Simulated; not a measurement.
Results of a calculation; reference values are marked as such.
Task: The mendelevium ion Md27+, 74 electrons, occupied as [Xe] 4f14 5d6 (the NIST ground configuration). Code: a radial shooting solver on a logarithmic mesh with Libxc functionals. Model: scalar-relativistic Kohn-Sham, PBE, spin-polarised, spherical densities, finite nucleus; open shells are filled with parallel spins first (spin-orbit coupling, left out, can overturn this in heavy ions); Fermi nuclear charge, rms radius 5.89 fm (estimated from 0.836 A^(1/3) + 0.57 fm). Some entries of the table are withheld. Estimate them.

orbital,occ.,eigenvalue (eV),<1/r> (bohr^-1),<r^2> (bohr^2)
1s up,1,-146946.9,146.7,0.0001988
1s down,1,-146946.9,146.7,0.0001988
2s up,1,-29107.96,34.66,0.002931
2s down,1,-29106.57,34.66,0.002931
2p up,3,-23435.44,27.27,0.002774
2p down,3,-23434.20,27.27,0.002774
3s up,1,-8101.844,12.65,0.01881
3s down,1,-8101.216,12.65,0.01881
3p up,3,-6559.091,10.61,0.02102
3p down,3,-6558.416,10.61,0.02102
3d up,5,-5410.582,9.720,0.01766
3d down,5,-5409.497,9.719,0.01766
4s up,1,-2689.195,5.568,0.08455
4s down,1,-2687.926,5.567,0.08456
4p up,3,-2184.319,4.769,0.1012
4p down,3,-2183.166,4.769,0.1011
4d up,5,-1745.009,4.309,0.1086
4d down,5,-1743.624,4.309,0.1085
4f up,7,-1306.424,3.980,0.1006
4f down,7,-1304.990,3.983,0.1003
5s up,1,-1132.801,2.679,0.3211
5s down,1,-1127.031,2.690,0.3198
5p up,3,(1),2.334,0.3941
5p down,3,(2),2.339,0.3935
5d up,5,-790.6507,2.078,0.4695
5d down,1,-783.8347,2.079,0.4701
6s up,0,-616.0824,1.516,0.9603
6s down,0,-612.1632,1.507,0.9663
6p up,0,(3),1.353,1.160
6p down,0,(4),1.348,1.167

Result: 
(1) 5p up eigenvalue (eV): -957.9789
(2) 5p down eigenvalue (eV): -951.3437
(3) 6p up eigenvalue (eV): -541.5329
(4) 6p down eigenvalue (eV): -538.2571

Cost: the run behind this took 0.27 s (wall time) on one thread (processor not recorded).
